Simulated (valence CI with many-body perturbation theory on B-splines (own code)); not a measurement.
# E1 transitions of Ac⁷³⁺

Level of theory: configuration interaction combined with many-body perturbation theory (CI+MBPT): six valence electrons over a frozen Dirac-Fock core [Ne], radial functions for each j: 9 s, 9 p, 8 d, 6 f, 3 g, 1 h, with the one-electron correlation potential Σ1 (screened to all orders), the two-electron term Σ2, the three-electron term Σ3, Breit, model QED; selected single and double excitations, second order for the rest, scaled by the run's own slope (own B-spline code, finite nucleus).

No measured spectrum was set against this ion. As an estimate, large intervals hold to a few tenths of a per cent, small ones and those within an open d or f shell to about a per cent. Among the levels kept, up to 1200 cm⁻¹ of a level comes from second order outside the variational space, and about a tenth of that is noise between levels of different J, which matters for small intervals.

Lines 101 to 150 of 165 in falling wavelength, among levels below 1407.0 eV, chosen from the strongest by gf and those to the six lowest levels. Wavelengths and rates use the calculated energies. Electric multipoles are in the length gauge with retardation, E1 and E2 with the static RPA response of the core. Weak lines are less certain than strong ones. Lines between different terms over intervals too small for the method are left out, as are lines whose strength nearly cancels. The highest levels of a list are the least certain.

Levels are named by their leading jj configuration (3d3/2^4 stands for four electrons in 3d with j = 3/2), which in mixed levels can hold well under half, so a name can repeat and another be missing. Letters in brackets count levels of one name in rising energy.

```tsv
λ vac (nm)	Upper	Lower	A (s⁻¹)	S (a.u.) with core polarisation	S without
2.328	(3s^2 3p1/2 3p3/2^2 3d5/2) J=1 [b]	(3s^2 3p1/2 3p3/2^3) J=1	1.06e+12	1.98e-02	2.00e-02
2.326	(3s^2 3p1/2^2 3d3/2 3d5/2) J=1	(3s^2 3p1/2^2 3p3/2 3d3/2) J=2	5.29e+10	9.86e-04	9.96e-04
2.302	(3s^2 3p1/2 3p3/2^2 3d3/2) J=2 [a]	(3s^2 3p1/2^2 3d3/2^2) J=2	2.53e+08	7.61e-06	7.69e-06
2.296	(3s^2 3p1/2^2 3p3/2 3d5/2) J=1	(3s^2 3p1/2^2 3p3/2^2) J=2	1.07e+11	1.92e-03	1.94e-03
2.287	(3s^2 3p1/2 3p3/2^2 3d5/2) J=4 [b]	(3s^2 3p1/2^2 3d3/2 3d5/2) J=3	1.34e+09	7.14e-05	7.22e-05
2.286	(3s^2 3p1/2 3p3/2^2 3d5/2) J=2 [c]	(3s^2 3p1/2 3p3/2^3) J=1	8.29e+11	2.45e-02	2.47e-02
2.261	(3s^2 3p1/2 3p3/2^2 3d3/2) J=3 [a]	(3s^2 3p1/2^2 3d3/2^2) J=2	1.35e+09	5.37e-05	5.44e-05
2.242	(3s^2 3p1/2 3p3/2^3) J=1	(3s^2 3p1/2^2 3p3/2 3d3/2) J=0	3.47e+08	5.78e-06	5.85e-06
2.241	(3s^2 3p1/2 3p3/2^3) J=1	(3s^2 3p1/2^2 3p3/2 3d3/2) J=1	5.58e+08	9.30e-06	9.43e-06
2.197	(3s^2 3p1/2 3p3/2^2 3d5/2) J=1 [b]	(3s^2 3p1/2^2 3d3/2 3d5/2) J=1	9.06e+08	1.42e-05	1.44e-05
2.197	(3s^2 3p1/2 3p3/2^2 3d5/2) J=3 [b]	(3s^2 3p1/2^2 3d3/2 3d5/2) J=2	3.07e+08	1.13e-05	1.14e-05
2.196	(3s^2 3p1/2 3p3/2^3) J=2	(3s^2 3p1/2^2 3p3/2 3d3/2) J=3	1.70e+07	4.43e-07	4.47e-07
2.196	(3s^2 3p1/2 3p3/2^3) J=2	(3s^2 3p1/2^2 3p3/2 3d3/2) J=1	2.45e+09	6.39e-05	6.47e-05
2.195	(3s^2 3p1/2 3p3/2^3) J=1	(3s^2 3p1/2^2 3p3/2 3d3/2) J=2	3.77e+06	5.90e-08	6.03e-08
2.170	(3s^2 3p1/2 3p3/2^2 3d5/2) J=1 [b]	(3s^2 3p1/2^2 3d3/2 3d5/2) J=2	4.22e+08	6.38e-06	6.47e-06
2.160	(3s^2 3p1/2 3p3/2^2 3d5/2) J=2 [c]	(3s^2 3p1/2^2 3d3/2 3d5/2) J=1	3.55e+08	8.83e-06	8.93e-06
2.152	(3s^2 3p1/2 3p3/2^3) J=2	(3s^2 3p1/2^2 3p3/2 3d3/2) J=2	1.86e+09	4.58e-05	4.63e-05
2.141	(3s^2 3p1/2 3p3/2^2 3d5/2) J=3 [c]	(3s^2 3p1/2^2 3d3/2 3d5/2) J=2	5.84e+08	1.98e-05	2.00e-05
2.133	(3s^2 3p1/2 3p3/2^2 3d5/2) J=2 [c]	(3s^2 3p1/2^2 3d3/2 3d5/2) J=2	1.11e+09	2.67e-05	2.70e-05
2.133	(3s^2 3p1/2 3p3/2^2 3d3/2) J=1 [c]	(3s^2 3p1/2^2 3d3/2^2) J=0	1.48e+09	2.13e-05	2.16e-05
2.091	(3s^2 3p1/2 3p3/2^2 3d5/2) J=3 [c]	(3s^2 3p1/2^2 3d3/2 3d5/2) J=3	8.76e+08	2.77e-05	2.80e-05
2.090	(3s^2 3p1/2 3p3/2^2 3d3/2) J=3 [b]	(3s^2 3p1/2^2 3d3/2^2) J=2	2.04e+09	6.45e-05	6.52e-05
2.050	(3s^2 3p1/2 3p3/2^2 3d3/2) J=2 [c]	(3s^2 3p1/2^2 3d3/2^2) J=2	1.06e+09	2.25e-05	2.28e-05
1.742	(3s^2 3p1/2^2 3d5/2^2) J=4	(3s^2 3p1/2^2 3p3/2 3d3/2) J=3	2.98e+09	7.01e-05	7.08e-05
1.712	(3s^2 3p1/2^2 3d5/2^2) J=2	(3s^2 3p1/2^2 3p3/2 3d3/2) J=3	1.22e+09	1.51e-05	1.52e-05
1.712	(3s^2 3p1/2^2 3d5/2^2) J=2	(3s^2 3p1/2^2 3p3/2 3d3/2) J=1	3.53e+09	4.38e-05	4.42e-05
1.686	(3s^2 3p1/2^2 3d5/2^2) J=2	(3s^2 3p1/2^2 3p3/2 3d3/2) J=2	1.58e+09	1.86e-05	1.88e-05
1.638	(3s^2 3p1/2^2 3d5/2^2) J=0	(3s^2 3p1/2^2 3p3/2 3d3/2) J=1	2.62e+08	5.68e-07	5.75e-07
1.457	(3s 3p1/2^2 3p3/2^2 3d3/2) J=2	(3s^2 3p1/2^2 3p3/2 3d5/2) J=1	4.54e+08	3.46e-06	3.50e-06
1.413	(3s 3p1/2^2 3p3/2^2 3d3/2) J=3	(3s^2 3p1/2^2 3p3/2 3d5/2) J=3	5.27e+08	5.13e-06	5.21e-06
1.396	(3s 3p1/2^2 3p3/2^2 3d3/2) J=2	(3s^2 3p1/2^2 3p3/2 3d5/2) J=2	7.49e+08	5.03e-06	5.07e-06
1.378	(3s 3p1/2^2 3p3/2^2 3d3/2) J=3	(3s^2 3p1/2^2 3p3/2 3d5/2) J=2	2.86e+10	2.58e-04	2.62e-04
1.361	(3s 3p1/2^2 3p3/2^2 3d3/2) J=3	(3s^2 3p1/2^2 3p3/2 3d5/2) J=4	3.01e+09	2.62e-05	2.65e-05
1.147	(3s 3p1/2^2 3p3/2^2 3d3/2) J=2	(3s^2 3p1/2^2 3p3/2 3d3/2) J=3	7.18e+09	2.67e-05	2.70e-05
1.147	(3s 3p1/2^2 3p3/2^2 3d3/2) J=2	(3s^2 3p1/2^2 3p3/2 3d3/2) J=1	9.30e+11	3.46e-03	3.50e-03
1.142	(3s 3p1/2^2 3p3/2^2 3d3/2) J=1	(3s^2 3p1/2^2 3p3/2 3d3/2) J=0	1.13e+12	2.49e-03	2.52e-03
1.142	(3s 3p1/2^2 3p3/2^2 3d3/2) J=1	(3s^2 3p1/2^2 3p3/2 3d3/2) J=1	8.07e+11	1.78e-03	1.80e-03
1.135	(3s 3p1/2^2 3p3/2^2 3d3/2) J=2	(3s^2 3p1/2^2 3p3/2 3d3/2) J=2	5.01e+11	1.81e-03	1.83e-03
1.135	(3s 3p1/2^2 3p3/2^2 3d3/2) J=3	(3s^2 3p1/2^2 3p3/2 3d3/2) J=3	1.49e+11	7.51e-04	7.59e-04
1.130	(3s 3p1/2^2 3p3/2^2 3d3/2) J=1	(3s^2 3p1/2^2 3p3/2 3d3/2) J=2	3.11e+10	6.65e-05	6.71e-05
1.123	(3s 3p1/2^2 3p3/2^2 3d3/2) J=3	(3s^2 3p1/2^2 3p3/2 3d3/2) J=2	1.90e+12	9.29e-03	9.40e-03
1.119	(3s^2 3p1/2 3p3/2^2 3d3/2) J=1 [a]	(3s^2 3p1/2^2 3p3/2^2) J=0	9.78e+11	2.03e-03	2.05e-03
1.115	(3s 3p1/2^2 3p3/2^3) J=2	(3s^2 3p1/2^2 3p3/2^2) J=2	3.92e+12	1.34e-02	1.36e-02
1.097	(3s^2 3p1/2 3p3/2^2 3d3/2) J=1 [b]	(3s^2 3p1/2^2 3p3/2^2) J=0	9.09e+11	1.78e-03	1.80e-03
1.094	(3s^2 3p1/2 3p3/2^2 3d3/2) J=1 [a]	(3s^2 3p1/2^2 3p3/2^2) J=2	1.96e+12	3.81e-03	3.85e-03
1.079	(3s^2 3p1/2 3p3/2^2 3d3/2) J=2 [a]	(3s^2 3p1/2^2 3p3/2^2) J=2	1.02e+09	3.16e-06	3.21e-06
1.073	(3s^2 3p1/2 3p3/2^2 3d3/2) J=1 [b]	(3s^2 3p1/2^2 3p3/2^2) J=2	1.42e+12	2.60e-03	2.63e-03
1.070	(3s^2 3p1/2 3p3/2^2 3d3/2) J=3 [a]	(3s^2 3p1/2^2 3p3/2^2) J=2	2.23e+11	9.45e-04	9.57e-04
1.045	(3s^2 3p1/2 3p3/2^2 3d3/2) J=2 [b]	(3s^2 3p1/2^2 3p3/2^2) J=2	9.54e+11	2.69e-03	2.72e-03
1.034	(3s^2 3p1/2 3p3/2^2 3d3/2) J=1 [c]	(3s^2 3p1/2^2 3p3/2^2) J=0	7.21e+11	1.18e-03	1.20e-03
```

Timing: the calculation behind this took 7.6 min of wall time on one thread of Intel Xeon at 2.3 GHz. The host was shared with other jobs.
